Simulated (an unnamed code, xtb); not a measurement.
One start relaxed at several levels (xtb for GFN2-xTB, else the unnamed code in def2-TZVP with def2 ECPs; the unnamed code runs restricted): [ReO(OH)4]+, start shape: pentagonal planar.

```xyz
10

Re     0.0393     0.3242    -0.0706
O     -0.0656     1.7874    -1.4137
O     -1.9926     1.1887     0.0187
H     -2.6411     0.7732    -0.5709
O     -1.0998    -0.7674     1.4769
H     -1.5828    -1.5457     1.1579
O      1.3672    -1.2150     0.7965
H      1.3419    -2.0764     0.3512
O      1.9992     0.4644    -1.0823
H      2.6344     1.0663    -0.6638
```
Charge +1, spin multiplicity 1.

Bonds are judged by distance (1.2 times the sum of covalent radii, 1.32 for bridging hydrogen, 1.5 where pieces are held stiffly; atoms across a flat four-ring of two O, N, S or halogen bridges, and doubly bridged s-block atoms, are not joined).

| level | first stationary point | lowering from it (kcal/mol) | final structure | point group | O–O bonds (Å) | O–Re bonds (Å) | O–H bonds (Å) | lowest mode (cm⁻¹) | rough cost (core-s, shared machine) |
|---|---|---|---|---|---|---|---|---|---|
| GFN2-xTB | minimum | 0.0 | lost Re–O; formed O–O, centre square planar (bonds: 4 H–O, 1 O–O, 4 O–Re) | Cs | 1.370 | 1.721 to 1.794 | 0.962 to 0.980 | 131 | - |
| PBE0-D3(BJ) | minimum | 0.0 | formed O–O, centre five-coordinate with largest angles of 173° and 146°, with a short O···O contact of 1.45 Å (bonds: 4 H–O, 1 O–O, 5 O–Re) | C1 | 1.455 | 1.801 to 2.306 | 0.966 to 0.975 | 136 | 1000 |

Spin–orbit coupling is left out, which matters for heavy atoms.
PBE0-D3(BJ): Another start of this set ends 63.6 kcal/mol lower at this level (square pyramidal; C1).
